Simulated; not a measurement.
The gradient vanishes at this geometry of CH2F (point group C2v).

```xyz
4

C      0.0490     0.0848     0.0000
H      1.1207     0.0114     0.0000
H     -0.5505     0.9762     0.0000
F     -0.6192    -1.0725     0.0000
```
Charge 0, spin multiplicity 2.

A frequency calculation with frozen-core MP2/def2-TZVP, unrestricted as run follows. What does it show?

First-order saddle, 506i cm⁻¹. Vibrational wavenumbers (cm⁻¹): 506i, 1180, 1213, 1500, 3237, 3414. The lowest imaginary mode moves mainly H2, H3. Stepping along it and relaxing lowers the energy by 0.49 kcal/mol: the bonds are kept, in a shape that is pyramidal, angles summing to 352° (that point against this one: another conformation or arrangement), and the point group is then Cs (minimum). At the final point <S²> of the reference = 0.76.
